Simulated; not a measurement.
Reaction (redistribution): `[OH][InH][ZnH]` + `[SiH3]OCS` → `[SiH3]O[CH2][ZnH]` + `[OH][InH][SH]`

Program: an electronic-structure code. Geometries: PBE0-D4/def2-TZVP. ΔE: electronic, gas phase. CBS: MP2 limit from def2 TZ/QZ plus the TZ coupled-cluster correction, frozen cores. DFT in def2-TZVPP. def2 core potentials past Kr. For In outer-core shells are correlated without core-valence functions, which leaves a few kJ/mol of doubt a bond. Scalar relativity is left out up to krypton. One conformer a species, not always the lowest.

```tsv
level	ΔE (eV)
ωB97X-V	-0.35
ωB97M-V	-0.34
HF/def2-QZVPP	-0.23
MP2/CBS(def2)	-0.43
```

(1) What does CCSD(T)/CBS give? (Estimate.)

Largest T1 diagnostic among the species: 0.017.

Results:

(1) Computed: -0.37 eV. The listed levels differ from it by 0.02, 0.03, 0.14, -0.06 eV.

In def2-TZVPP, CCSD(T) changes the Hartree–Fock value by −0.18 eV (the triples alone add −0.03 eV) and MP2 by −0.24 eV.

Wall times of runs on species here: PBE0-D4/def2-TZVP vibrational analysis (3 runs), 61 s to 2.2 min each. They ran on 2 to 4 threads of Arm Neoverse V1 or Intel Xeon Platinum 8581C (where recorded). Some shared hosts; development build.
